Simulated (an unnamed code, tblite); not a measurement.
Series SiEt2X2: gap (eV) at several levels, gas phase, relaxed structures; the unnamed code, xTB through tblite. The structures are stationary points that may keep the symmetry of their start.

```
                  species    state            geometry  GFN1-xTB  GFN2-xTB  PBE-D4/def2-SVP  r2SCAN-D4/def2-TZVP  PBE0-D4/def2-SVP  PBE0-D4/def2-TZVP
  SiEt2(OEt)2 (C8H20O2Si)  singlet     PBE-D4/def2-SVP      6.89      6.72             6.33                 6.86              8.63               8.15
SiEt2(OtBu)2 (C12H28O2Si)  singlet  r2SCAN-D4/def2-SVP      6.80      6.53             6.14                 6.64              8.38               7.90
```

Question: Estimate the rows for SiEt2F2 (C4H10F2Si) (singlet, PBE0-D4/def2-SVP geometry).

Answer: 
```csv
species,state,geometry,GFN1-xTB,GFN2-xTB,PBE-D4/def2-SVP,r2SCAN-D4/def2-TZVP,PBE0-D4/def2-SVP,PBE0-D4/def2-TZVP
SiEt2F2 (C4H10F2Si),singlet,PBE0-D4/def2-SVP,7.18,6.81,7.35,7.88,9.64,9.11
```

Over the 3 species that have every level, the mean is 6.96 at GFN1-xTB, 6.69 at GFN2-xTB, 6.61 at PBE-D4/def2-SVP, 7.13 at r2SCAN-D4/def2-TZVP, 8.88 at PBE0-D4/def2-SVP, 8.39 at PBE0-D4/def2-TZVP. Orbital gaps grow with the share of exact exchange and aren't one observable across functionals.

The unnamed code was a development build.
